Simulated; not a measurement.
Species: Lv. Configuration: [Rn] 5f14 6d10 7s1 7p4 7d1 (a chosen configuration; the ground configuration is not known).

Calculated with a radial shooting solver on a logarithmic mesh with Libxc functionals: Dirac Kohn-Sham, PBE, spin-unpolarised, spherical densities, finite nucleus; open shells fill j = l - 1/2 first; Fermi nuclear charge, rms radius 6.12 fm (estimated from 0.836 A^(1/3) + 0.57 fm).

Energy parts (eV):
part                       energy
total                 -1421484.09
kinetic                2120028.71
electron-nucleus      -4019506.77
Hartree                 498584.60
exchange-correlation    -20590.64

Orbitals (lengths in bohr, moments of r in powers of bohr; r(max) is where P^2 peaks; r(90%) holds 90 % of the orbital's charge):
orbital,occ.,eigenvalue (eV),r(90%),r(max),<r^2>,<r>
1s1/2,2,-210985.7,0.0176,0.004763,0.0001238,0.009155
2s1/2,2,-43654.76,0.0610,0.03223,0.001744,0.03748
2p1/2,2,-42727.60,0.0509,0.02033,0.001095,0.02864
2p3/2,4,-29409.14,0.0699,0.03314,0.002242,0.04281
3s1/2,2,-11805.73,0.149,0.09351,0.01164,0.1000
3p1/2,2,-11312.95,0.141,0.08446,0.01005,0.09192
3p3/2,4,-8072.383,0.176,0.1091,0.01603,0.1172
3d3/2,4,-7262.956,0.155,0.08220,0.01168,0.09964
3d5/2,6,-6736.486,0.164,0.08808,0.01317,0.1063
4s1/2,2,-3443.090,0.309,0.2075,0.05236,0.2148
4p1/2,2,-3192.520,0.305,0.2012,0.05034,0.2096
4p3/2,4,-2258.190,0.368,0.2460,0.07410,0.2552
4d3/2,4,-1861.113,0.363,0.2320,0.06986,0.2462
4d5/2,6,-1716.620,0.379,0.2431,0.07645,0.2579
4f5/2,6,-1197.081,0.360,0.1977,0.06462,0.2368
4f7/2,8,-1154.071,0.367,0.2024,0.06749,0.2423
5s1/2,2,-934.4606,0.595,0.4117,0.2000,0.4225
5p1/2,2,-818.9181,0.606,0.4135,0.2053,0.4271
5p3/2,4,-544.4776,0.728,0.4962,0.2973,0.5146
5d3/2,4,-374.2927,0.776,0.5098,0.3298,0.5396
5d5/2,6,-336.5064,0.811,0.5322,0.3607,0.5646
6s1/2,2,-193.3969,1.18,0.8033,0.7941,0.8446
6p1/2,2,-149.2347,1.26,0.8357,0.8856,0.8904
5f5/2,6,-133.3408,0.947,0.5619,0.4653,0.6346
5f7/2,8,-124.8125,0.969,0.5736,0.4872,0.6494
6p3/2,4,-86.5160,1.57,1.023,1.369,1.107
6d3/2,4,-33.9743,1.98,1.180,2.077,1.353
6d5/2,6,-28.3344,2.12,1.247,2.365,1.442
7s1/2,1,-25.2930,2.77,1.738,4.210,1.940
7p1/2,2,-14.4108,3.29,1.955,5.773,2.261
7p3/2,2,-7.0612,4.54,2.594,10.75,3.075
7d3/2,1,-0.6674,12.7,5.750,74.94,7.875
7d5/2,0,-0.5889,13.6,6.847,87.51,8.554

The highest occupied level is 7d3/2 at -0.667 eV. Summed over all electrons, <r^2> = 158.1 bohr^2, which gives a Langevin (diamagnetic) susceptibility term of -125 x 10^-6 cm^3/mol.

The run behind this took 0.32 s on one thread (processor not recorded).
